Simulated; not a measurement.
Consider the cleavage of the Ga–Si bond: `[SiH3][GaH][Cl]` + CH₃SH → `C[S][GaH][Cl]` + SiH₄.

Gas-phase electronic energies from the program, PBE0-D4/def2-TZVP geometries. CBS: MP2 limit from def2 TZ/QZ plus the TZ coupled-cluster correction, frozen cores. This one scheme is used for every species. Functionals use def2-TZVPP. For Ga outer-core shells are correlated without core-valence functions, which leaves a few kJ/mol of doubt a bond. Scalar relativity is left out up to krypton. One conformer a species, not always the lowest.

`[SiH3][GaH][Cl]`:

Cartesian coordinates in Å:
```
Si 0.582 0.510 0.775
Ga -0.504 -0.812 -0.914
Cl -2.308 0.087 -1.691
H -0.355 0.711 1.913
H 0.934 1.838 0.204
H 1.820 -0.142 1.279
H -0.169 -2.193 -1.567
```

CH₃SH:

Z-matrix (Å, degrees):
```
C
S 1 1.806
H 1 1.089 2 111.5
H 1 1.089 2 111.5 3 -123.8
H 1 1.090 2 106.2 3 118.1
H 2 1.342 1 97.1 3 61.9
```

`C[S][GaH][Cl]`:

Cartesian coordinates in Å:
```
C -1.180 -0.403 0.629
S 0.524 -0.193 1.227
Ga 1.615 0.483 -0.528
Cl 0.490 0.632 -2.356
H -1.212 -0.520 -0.452
H -1.583 -1.297 1.104
H -1.777 0.460 0.920
H 3.123 0.838 -0.543
```

SiH₄:

Z-matrix (Å, degrees):
```
Si
H 1 1.485
H 1 1.485 2 109.5
H 1 1.485 2 109.5 3 -120.0
H 1 1.485 2 109.5 3 120.0
```

| level | ΔE (eV) |
| --- | --- |
| PBE0-D4 | -0.73 |
| r2SCAN0-D4 | -0.79 |
| B2PLYP | -0.80 |
| BHLYP | -0.77 |
| HF/def2-TZVPP | -0.81 |
| MP2/def2-TZVPP | -0.89 |
| CCSD(T)/def2-TZVPP | -0.80 |
| MP2/CBS(def2) | -0.90 |

(1) What does CCSD(T)/CBS give? (An estimate is asked.)

Largest T1 diagnostic among the species: 0.013.

Answers

(1) Computed: -0.81 eV. The listed levels differ from it by 0.08, 0.02, 0.01, 0.04, 0.00, -0.08, 0.01, -0.09 eV.

Leaving LDA and LC-ωPBE aside and taking each functional with its dispersion term where it has one, the values, not all of them listed here, spread over 0.10 eV, from BHLYP-D4 to PBE-D4. LDA lies −0.06 eV from PBE without D4. At CCSD(T), def2-SVP lies −0.05 eV from the extrapolated value and def2-TZVPP +0.00 eV. From BLYP to BHLYP (50 % exact exchange), in def2-TZVPP and without D4, ΔE moves by −0.07 eV.

CCSD(T)/CBS has its own doubt, a few kJ/mol and more with outer-core shells, so smaller differences from it don't rank the levels.

Wall-clock times of runs on species here (5 to 8 atoms): PBE-D4/def2-TZVPP single point (4 runs), 0.4 to 2.5 s each on 2 to 4 threads; PBE0-D4/def2-TZVPP single point (4 runs), 0.35 to 3.2 s each on 2 to 4 threads; BHLYP-D4/def2-TZVPP single point (4 runs), 0.4 to 3.6 s each on 2 to 4 threads; r2SCAN0-D4/def2-TZVPP single point (4 runs), 0.6 to 6 s each on 2 to 4 threads; CCSD(T)/def2-TZVPP single point (4 runs), 1 s to 1.7 min each on 2 to 4 threads, plus one NVIDIA H100 GPU for one of the runs; PBE0-D4/def2-TZVP vibrational analysis (4 runs), 7.5 s to 2.1 min each on 2 to 4 threads. They ran on AMD EPYC 7R13 or Intel Xeon 6975P-C (where recorded). Some hosts and some GPUs were shared, and the program was a development build.
